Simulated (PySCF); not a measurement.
PySCF input for C2H8GeOSi, SMILES C[Si@H]1O[CH2][GeH2]1, r2SCAN/def2-TZVP. The structure is a stationary point at r2SCAN-D4/def2-SVP. The structure was generated by enumeration; whether it is a known compound was not checked.

```python
import numpy as np
from pyscf import gto, scf, dft, lo
from pyscf.data import radii
from pyscf.prop.polarizability import rks as pol

mol = gto.M(
    atom='''
    C     2.60078454   -0.56648571   -0.43133958
    Si    1.14401926    0.17842845    0.47025714
    O     0.50922619    1.53445692   -0.33156916
    C    -0.88941396    1.30239058   -0.58593974
    Ge   -1.08012704   -0.58106727    0.11141042
    H     2.96640178   -1.46249785    0.09660199
    H     2.33536739   -0.85078418   -1.46097089
    H     3.43056120    0.15855678   -0.47686606
    H     1.55535926    0.50162940    1.87375466
    H    -1.10163841    1.41034927   -1.66373570
    H    -1.50847888    2.03438478   -0.03776738
    H    -1.37761117   -1.62773717   -0.97786456
    H    -2.09419834   -0.75883137    1.25434386
    ''',
    basis='def2-TZVP',
    charge=0,
    spin=0,
    max_memory=1600,
    verbose=4,
)
mf = dft.RKS(mol, xc='r2scan').density_fit(auxbasis='def2-universal-jkfit')
mf.grids.level = 4
mf.conv_tol = 1e-10
mf.max_cycle = 100
mf.kernel()
mf.analyze()

# [left out here: the lines that compute and print the populations, bond orders and multipoles]
```

It prints:

```
[...]
MO #183 energy= 3.31991722990223   occ= 0
MO #184 energy= 3.33732446936545   occ= 0
MO #185 energy= 3.37206136428492   occ= 0
MO #186 energy= 3.39074821846413   occ= 0
MO #187 energy= 3.40226534893485   occ= 0
MO #188 energy= 3.43488062401017   occ= 0
MO #189 energy= 3.44099299466689   occ= 0
MO #190 energy= 3.47089721186767   occ= 0
MO #191 energy= 3.52511169897499   occ= 0
MO #192 energy= 3.60914726932352   occ= 0
MO #193 energy= 3.63795111590883   occ= 0
MO #194 energy= 3.65628936689977   occ= 0
MO #195 energy= 3.66502958373703   occ= 0
MO #196 energy= 3.70334858527668   occ= 0
MO #197 energy= 3.73874582556332   occ= 0
MO #198 energy= 4.25101879817394   occ= 0
MO #199 energy= 4.31137044401752   occ= 0
MO #200 energy= 4.31944463168719   occ= 0
MO #201 energy= 4.35431823900469   occ= 0
MO #202 energy= 4.37883231459943   occ= 0
MO #203 energy= 4.41904077231239   occ= 0
MO #204 energy= 4.48164684589746   occ= 0
MO #205 energy= 4.58063359658161   occ= 0
MO #206 energy= 4.78950491782933   occ= 0
MO #207 energy= 5.28828996971291   occ= 0
MO #208 energy= 5.31360945679503   occ= 0
MO #209 energy= 5.38107300418046   occ= 0
MO #210 energy= 5.46468016554221   occ= 0
MO #211 energy= 5.81983974161602   occ= 0
MO #212 energy= 5.83334575849092   occ= 0
MO #213 energy= 5.91942641790381   occ= 0
MO #214 energy= 6.01738855199711   occ= 0
MO #215 energy= 6.31586610057601   occ= 0
MO #216 energy= 6.42469526788175   occ= 0
MO #217 energy= 6.62081778139656   occ= 0
MO #218 energy= 6.6743914349961    occ= 0
MO #219 energy= 6.84818315894303   occ= 0
MO #220 energy= 6.88438457653607   occ= 0
MO #221 energy= 7.08687046740538   occ= 0
MO #222 energy= 7.16322877378235   occ= 0
MO #223 energy= 11.2839179483196   occ= 0
MO #224 energy= 22.172631980979    occ= 0
MO #225 energy= 22.2413544406138   occ= 0
MO #226 energy= 43.8669308361464   occ= 0
 ** Mulliken pop on meta-lowdin orthogonal AOs  **
 ** Mulliken pop  **
pop of  0 C 1s            1.99990
pop of  0 C 2s            1.09468
pop of  0 C 3s            0.00168
pop of  0 C 4s            0.00307
pop of  0 C 5s            0.00022
pop of  0 C 2px           1.19421
pop of  0 C 2py           1.14785
pop of  0 C 2pz           1.15776
pop of  0 C 3px           0.00181
pop of  0 C 3py           0.00149
pop of  0 C 3pz           0.00183
pop of  0 C 4px           0.00072
pop of  0 C 4py           0.00054
pop of  0 C 4pz           0.00054
pop of  0 C 3dxy          0.00077
pop of  0 C 3dyz          0.00091
pop of  0 C 3dz^2         0.00062
pop of  0 C 3dxz          0.00114
pop of  0 C 3dx2-y2       0.00051
pop of  0 C 4dxy          0.00041
pop of  0 C 4dyz          0.00018
pop of  0 C 4dz^2         0.00040
pop of  0 C 4dxz          0.00020
pop of  0 C 4dx2-y2       0.00028
pop of  0 C 4f-3          0.00048
pop of  0 C 4f-2          0.00048
pop of  0 C 4f-1          0.00028
pop of  0 C 4f+0          0.00058
pop of  0 C 4f+1          0.00030
pop of  0 C 4f+2          0.00005
pop of  0 C 4f+3          0.00030
pop of  1 Si 1s           1.99998
pop of  1 Si 2s           1.99977
pop of  1 Si 3s           1.02986
pop of  1 Si 4s           0.00397
pop of  1 Si 5s           0.00028
pop of  1 Si 2px          1.99990
pop of  1 Si 2py          1.99989
pop of  1 Si 2pz          1.99990
pop of  1 Si 3px          0.75923
pop of  1 Si 3py          0.55041
pop of  1 Si 3pz          0.75196
pop of  1 Si 4px          0.00644
pop of  1 Si 4py          0.00887
pop of  1 Si 4pz          0.00824
pop of  1 Si 5px          0.00058
pop of  1 Si 5py          0.00110
pop of  1 Si 5pz          0.00076
pop of  1 Si 6px          0.00006
pop of  1 Si 6py          0.00007
pop of  1 Si 6pz          0.00006
pop of  1 Si 3dxy         0.01242
pop of  1 Si 3dyz         0.00801
pop of  1 Si 3dz^2        0.01422
pop of  1 Si 3dxz         0.00541
pop of  1 Si 3dx2-y2      0.00594
pop of  1 Si 4dxy         0.00224
pop of  1 Si 4dyz         0.00167
pop of  1 Si 4dz^2        0.00253
pop of  1 Si 4dxz         0.00193
pop of  1 Si 4dx2-y2      0.00243
pop of  1 Si 4f-3         0.00071
pop of  1 Si 4f-2         0.00046
pop of  1 Si 4f-1         0.00026
pop of  1 Si 4f+0         0.00073
pop of  1 Si 4f+1         0.00089
pop of  1 Si 4f+2         0.00026
pop of  1 Si 4f+3         0.00040
pop of  2 O 1s            1.99995
pop of  2 O 2s            1.66624
pop of  2 O 3s            0.00259
pop of  2 O 4s            0.00084
pop of  2 O 5s            0.00008
pop of  2 O 2px           1.37960
pop of  2 O 2py           1.76094
pop of  2 O 2pz           1.78311
pop of  2 O 3px           0.00319
pop of  2 O 3py           0.00448
pop of  2 O 3pz           0.00548
pop of  2 O 4px           0.00027
pop of  2 O 4py           0.00116
pop of  2 O 4pz           0.00069
pop of  2 O 3dxy          0.00226
pop of  2 O 3dyz          0.00313
pop of  2 O 3dz^2         0.00182
pop of  2 O 3dxz          0.00063
pop of  2 O 3dx2-y2       0.00284
pop of  2 O 4dxy          0.00021
pop of  2 O 4dyz          0.00046
pop of  2 O 4dz^2         0.00026
pop of  2 O 4dxz          0.00007
pop of  2 O 4dx2-y2       0.00027
pop of  2 O 4f-3          0.00002
pop of  2 O 4f-2          0.00011
pop of  2 O 4f-1          0.00008
pop of  2 O 4f+0          0.00010
pop of  2 O 4f+1          0.00011
pop of  2 O 4f+2          0.00011
pop of  2 O 4f+3          0.00013
pop of  3 C 1s            1.99991
pop of  3 C 2s            1.06770
pop of  3 C 3s            0.00275
pop of  3 C 4s            0.00135
pop of  3 C 5s            0.00012
pop of  3 C 2px           0.79703
pop of  3 C 2py           1.14379
pop of  3 C 2pz           1.13114
pop of  3 C 3px           0.00381
pop of  3 C 3py           0.00286
pop of  3 C 3pz           0.00283
pop of  3 C 4px           0.00066
pop of  3 C 4py           0.00051
pop of  3 C 4pz           0.00060
pop of  3 C 3dxy          0.00315
pop of  3 C 3dyz          0.00102
pop of  3 C 3dz^2         0.00162
pop of  3 C 3dxz          0.00350
pop of  3 C 3dx2-y2       0.00184
pop of  3 C 4dxy          0.00040
pop of  3 C 4dyz          0.00042
pop of  3 C 4dz^2         0.00038
pop of  3 C 4dxz          0.00009
pop of  3 C 4dx2-y2       0.00013
pop of  3 C 4f-3          0.00025
pop of  3 C 4f-2          0.00016
pop of  3 C 4f-1          0.00005
pop of  3 C 4f+0          0.00076
pop of  3 C 4f+1          0.00031
pop of  3 C 4f+2          0.00005
pop of  3 C 4f+3          0.00033
pop of  4 Ge 1s           1.99998
pop of  4 Ge 2s           1.99969
pop of  4 Ge 3s           1.99908
pop of  4 Ge 4s           1.21920
pop of  4 Ge 5s           0.00261
pop of  4 Ge 6s           0.00106
pop of  4 Ge 2px          1.99995
pop of  4 Ge 2py          1.99995
pop of  4 Ge 2pz          1.99995
pop of  4 Ge 3px          1.99984
pop of  4 Ge 3py          1.99984
pop of  4 Ge 3pz          1.99985
pop of  4 Ge 4px          0.95311
pop of  4 Ge 4py          0.78121
pop of  4 Ge 4pz          0.86748
pop of  4 Ge 5px          0.00554
pop of  4 Ge 5py          0.00592
pop of  4 Ge 5pz          0.00573
pop of  4 Ge 6px          0.00026
pop of  4 Ge 6py          0.00014
pop of  4 Ge 6pz          0.00017
pop of  4 Ge 3dxy         1.99899
pop of  4 Ge 3dyz         1.99871
pop of  4 Ge 3dz^2        1.99902
pop of  4 Ge 3dxz         1.99869
pop of  4 Ge 3dx2-y2      1.99870
pop of  4 Ge 4dxy         0.00138
pop of  4 Ge 4dyz         0.00258
pop of  4 Ge 4dz^2        0.00158
pop of  4 Ge 4dxz         0.00231
pop of  4 Ge 4dx2-y2      0.00343
pop of  4 Ge 5dxy         0.00122
pop of  4 Ge 5dyz         0.00058
pop of  4 Ge 5dz^2        0.00098
pop of  4 Ge 5dxz         0.00109
pop of  4 Ge 5dx2-y2      0.00151
pop of  4 Ge 6dxy         0.00034
pop of  4 Ge 6dyz         0.00049
pop of  4 Ge 6dz^2        0.00019
pop of  4 Ge 6dxz         0.00070
pop of  4 Ge 6dx2-y2      0.00030
pop of  4 Ge 4f-3         0.00031
pop of  4 Ge 4f-2         0.00033
pop of  4 Ge 4f-1         0.00029
pop of  4 Ge 4f+0         0.00014
pop of  4 Ge 4f+1         0.00052
pop of  4 Ge 4f+2         0.00080
pop of  4 Ge 4f+3         0.00048
pop of  5 H 1s            0.85483
pop of  5 H 2s            0.00374
pop of  5 H 3s            0.00211
pop of  5 H 2px           0.00020
pop of  5 H 2py           0.00043
pop of  5 H 2pz           0.00020
pop of  6 H 1s            0.85759
pop of  6 H 2s            0.00406
pop of  6 H 3s            0.00221
pop of  6 H 2px           0.00014
pop of  6 H 2py           0.00009
pop of  6 H 2pz           0.00053
pop of  7 H 1s            0.85368
pop of  7 H 2s            0.00430
pop of  7 H 3s            0.00220
pop of  7 H 2px           0.00043
pop of  7 H 2py           0.00029
pop of  7 H 2pz           0.00008
pop of  8 H 1s            1.10811
pop of  8 H 2s            0.00362
pop of  8 H 3s            0.00116
pop of  8 H 2px           0.00035
pop of  8 H 2py           0.00050
pop of  8 H 2pz           0.00335
pop of  9 H 1s            0.87656
pop of  9 H 2s            0.00458
pop of  9 H 3s            0.00249
pop of  9 H 2px           0.00014
pop of  9 H 2py           0.00031
pop of  9 H 2pz           0.00077
pop of  10 H 1s           0.87826
pop of  10 H 2s           0.00455
pop of  10 H 3s           0.00250
pop of  10 H 2px          0.00028
pop of  10 H 2py          0.00063
pop of  10 H 2pz          0.00035
pop of  11 H 1s           1.03671
pop of  11 H 2s           0.00309
pop of  11 H 3s           0.00032
pop of  11 H 2px          0.00015
pop of  11 H 2py          0.00091
pop of  11 H 2pz          0.00102
pop of  12 H 1s           1.03352
pop of  12 H 2s           0.00324
pop of  12 H 3s           0.00031
pop of  12 H 2px          0.00088
pop of  12 H 2py          0.00010
pop of  12 H 2pz          0.00111
 [note: PySCF takes these on meta-Lowdin orbitals]
 ** Mulliken atomic charges  **
charge of    0C =     -0.61418
charge of    1Si =      0.81816
charge of    2O =     -0.62121
charge of    3C =     -0.16952
charge of    4Ge =      0.14376
charge of    5H =      0.13849
charge of    6H =      0.13539
charge of    7H =      0.13901
charge of    8H =     -0.11709
charge of    9H =      0.11514
charge of   10H =      0.11343
charge of   11H =     -0.04220
charge of   12H =     -0.03916
Dipole moment(X, Y, Z, Debye):  0.21752, -1.01265, -0.16404
Mulliken charges [-0.449   0.3793 -0.4015 -0.0908  0.0304  0.1256  0.1302  0.1332 -0.057
  0.1041  0.1043 -0.006  -0.0028] spin [0. 0. 0. 0. 0. 0. 0. 0. 0. 0. 0. 0. 0.]
lowdin charges [-0.4591  0.0977  0.0274 -0.463   0.3232  0.133   0.1306  0.1346 -0.0393
  0.1127  0.1134 -0.0559 -0.0555] spin [0. 0. 0. 0. 0. 0. 0. 0. 0. 0. 0. 0. 0.]
meta_lowdin charges [-0.6142  0.8182 -0.6212 -0.1695  0.1438  0.1385  0.1354  0.139  -0.1171
  0.1151  0.1134 -0.0422 -0.0392] spin [0. 0. 0. 0. 0. 0. 0. 0. 0. 0. 0. 0. 0.]
IAO charges [-0.7508  0.9352 -0.6578 -0.2644  0.2337  0.1664  0.1639  0.1677 -0.1473
  0.144   0.142  -0.0679 -0.0647] spin [0. 0. 0. 0. 0. 0. 0. 0. 0. 0. 0. 0. 0.]
bond order C1-Si2: Mayer 0.970, Wiberg (Lowdin) 1.247
bond order Si2-O3: Mayer 1.094, Wiberg (Lowdin) 1.434
bond order Si2-C4: Mayer 0.033, Wiberg (Lowdin) 0.339
bond order O3-C4: Mayer 0.934, Wiberg (Lowdin) 1.458
bond order Si2-Ge5: Mayer 0.946, Wiberg (Lowdin) 1.041
bond order O3-Ge5: Mayer 0.023, Wiberg (Lowdin) 0.193
bond order C4-Ge5: Mayer 0.878, Wiberg (Lowdin) 1.090
bond order C1-H6: Mayer 0.944, Wiberg (Lowdin) 0.898
bond order C1-H7: Mayer 0.947, Wiberg (Lowdin) 0.901
bond order C1-H8: Mayer 0.942, Wiberg (Lowdin) 0.894
bond order Si2-H9: Mayer 0.919, Wiberg (Lowdin) 0.903
bond order C4-H10: Mayer 0.945, Wiberg (Lowdin) 0.909
bond order C4-H11: Mayer 0.947, Wiberg (Lowdin) 0.908
bond order Ge5-H12: Mayer 0.923, Wiberg (Lowdin) 0.938
bond order Ge5-H13: Mayer 0.924, Wiberg (Lowdin) 0.941
dipole / D [ 0.2175 -1.0127 -0.164 ] traceless quadrupole (Buckingham) / D A [[ 4.0333 -4.4994  0.6446]
 [-4.4994 -3.6272  0.1661]
 [ 0.6446  0.1661 -0.4061]]
ESP charges [-0.7966  0.7157 -0.4401  0.0431 -0.1424  0.1849  0.215   0.2279 -0.1495
  0.0733  0.0681  0.0042 -0.0035]
Isotropic polarizability 85.9746014613
Polarizability anisotropy 24.4249888788
 [note: in bohr^3; PySCF takes this anisotropy from the diagonal elements alone, so it depends on the axes and is slightly below that of the full tensor here]
```

The calculation finished and met its thresholds.
